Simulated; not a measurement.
All-electron atom: Cf IV in [Rn] 5f8 6d1 (not the ground configuration).

All-electron calculation, scalar-relativistic Kohn-Sham, LDA (Slater exchange, Perdew-Wang correlation), spin-polarised, spherical densities, point nucleus; open shells are filled with parallel spins first (spin-orbit coupling, left out, can overturn this in heavy ions). Program: a radial shooting solver on a logarithmic mesh with Libxc functionals.

Energy parts (hartree):
total: -32927.8916
kinetic: 39983.2598
electron-nucleus: -84418.2898
Hartree: 12020.5175
exchange-correlation: -513.3791

Orbitals (lengths in bohr, moments of r in powers of bohr):
[
 {"orbital": "1s down", "occ.": "1", "eigenvalue (hartree)": "-4989.539", "<1/r>": "138.9", "<r^4>": "1.381e-07"},
 {"orbital": "1s up", "occ.": "1", "eigenvalue (hartree)": "-4989.539", "<1/r>": "138.9", "<r^4>": "1.381e-07"},
 {"orbital": "2s up", "occ.": "1", "eigenvalue (hartree)": "-957.2851", "<1/r>": "32.73", "<r^4>": "0.00001831"},
 {"orbital": "2s down", "occ.": "1", "eigenvalue (hartree)": "-957.2824", "<1/r>": "32.73", "<r^4>": "0.00001831"},
 {"orbital": "2p up", "occ.": "3", "eigenvalue (hartree)": "-775.3079", "<1/r>": "26.20", "<r^4>": "0.00001796"},
 {"orbital": "2p down", "occ.": "3", "eigenvalue (hartree)": "-775.3053", "<1/r>": "26.20", "<r^4>": "0.00001796"},
 {"orbital": "3s up", "occ.": "1", "eigenvalue (hartree)": "-247.4723", "<1/r>": "11.97", "<r^4>": "0.0006451"},
 {"orbital": "3s down", "occ.": "1", "eigenvalue (hartree)": "-247.4416", "<1/r>": "11.97", "<r^4>": "0.0006450"},
 {"orbital": "3p up", "occ.": "3", "eigenvalue (hartree)": "-197.7648", "<1/r>": "10.16", "<r^4>": "0.0008133"},
 {"orbital": "3p down", "occ.": "3", "eigenvalue (hartree)": "-197.7327", "<1/r>": "10.16", "<r^4>": "0.0008132"},
 {"orbital": "3d up", "occ.": "5", "eigenvalue (hartree)": "-159.0784", "<1/r>": "9.353", "<r^4>": "0.0006335"},
 {"orbital": "3d down", "occ.": "5", "eigenvalue (hartree)": "-159.0520", "<1/r>": "9.354", "<r^4>": "0.0006334"},
 {"orbital": "4s up", "occ.": "1", "eigenvalue (hartree)": "-66.25583", "<1/r>": "5.243", "<r^4>": "0.01263"},
 {"orbital": "4s down", "occ.": "1", "eigenvalue (hartree)": "-66.23275", "<1/r>": "5.242", "<r^4>": "0.01263"},
 {"orbital": "4p up", "occ.": "3", "eigenvalue (hartree)": "-50.07899", "<1/r>": "4.518", "<r^4>": "0.01823"},
 {"orbital": "4p down", "occ.": "3", "eigenvalue (hartree)": "-50.05750", "<1/r>": "4.518", "<r^4>": "0.01821"},
 {"orbital": "4d up", "occ.": "5", "eigenvalue (hartree)": "-35.36549", "<1/r>": "4.078", "<r^4>": "0.02247"},
 {"orbital": "4d down", "occ.": "5", "eigenvalue (hartree)": "-35.34176", "<1/r>": "4.079", "<r^4>": "0.02243"},
 {"orbital": "4f up", "occ.": "7", "eigenvalue (hartree)": "-20.29031", "<1/r>": "3.741", "<r^4>": "0.02340"},
 {"orbital": "4f down", "occ.": "7", "eigenvalue (hartree)": "-20.25765", "<1/r>": "3.742", "<r^4>": "0.02332"},
 {"orbital": "5s up", "occ.": "1", "eigenvalue (hartree)": "-16.16593", "<1/r>": "2.417", "<r^4>": "0.2090"},
 {"orbital": "5s down", "occ.": "1", "eigenvalue (hartree)": "-16.06842", "<1/r>": "2.423", "<r^4>": "0.2075"},
 {"orbital": "5p up", "occ.": "3", "eigenvalue (hartree)": "-11.00373", "<1/r>": "2.058", "<r^4>": "0.3527"},
 {"orbital": "5p down", "occ.": "3", "eigenvalue (hartree)": "-10.88399", "<1/r>": "2.064", "<r^4>": "0.3501"},
 {"orbital": "5d up", "occ.": "5", "eigenvalue (hartree)": "-6.00739", "<1/r>": "1.729", "<r^4>": "0.6766"},
 {"orbital": "5d down", "occ.": "5", "eigenvalue (hartree)": "-5.87134", "<1/r>": "1.734", "<r^4>": "0.6743"},
 {"orbital": "6s up", "occ.": "1", "eigenvalue (hartree)": "-3.31973", "<1/r>": "1.048", "<r^4>": "4.586"},
 {"orbital": "6s down", "occ.": "1", "eigenvalue (hartree)": "-3.19590", "<1/r>": "1.040", "<r^4>": "4.728"},
 {"orbital": "6p up", "occ.": "3", "eigenvalue (hartree)": "-2.04656", "<1/r>": "0.8289", "<r^4>": "10.97"},
 {"orbital": "6p down", "occ.": "3", "eigenvalue (hartree)": "-1.94856", "<1/r>": "0.8171", "<r^4>": "11.58"},
 {"orbital": "5f up", "occ.": "7", "eigenvalue (hartree)": "-1.43703", "<1/r>": "1.212", "<r^4>": "3.782"},
 {"orbital": "5f down", "occ.": "1", "eigenvalue (hartree)": "-1.30206", "<1/r>": "1.201", "<r^4>": "4.188"},
 {"orbital": "6d up", "occ.": "1", "eigenvalue (hartree)": "-0.95335", "<1/r>": "0.5628", "<r^4>": "50.06"},
 {"orbital": "6d down", "occ.": "0", "eigenvalue (hartree)": "-0.89222", "<1/r>": "0.5465", "<r^4>": "56.53"}
]

The highest occupied level is 6d up at -25.942 eV. Summed over all electrons, <r^2> = 51.81 bohr^2, which gives a Langevin (diamagnetic) susceptibility term of -41 x 10^-6 cm^3/mol.

Run time: the run behind this took 0.53 s (wall time) on one thread (processor not recorded).
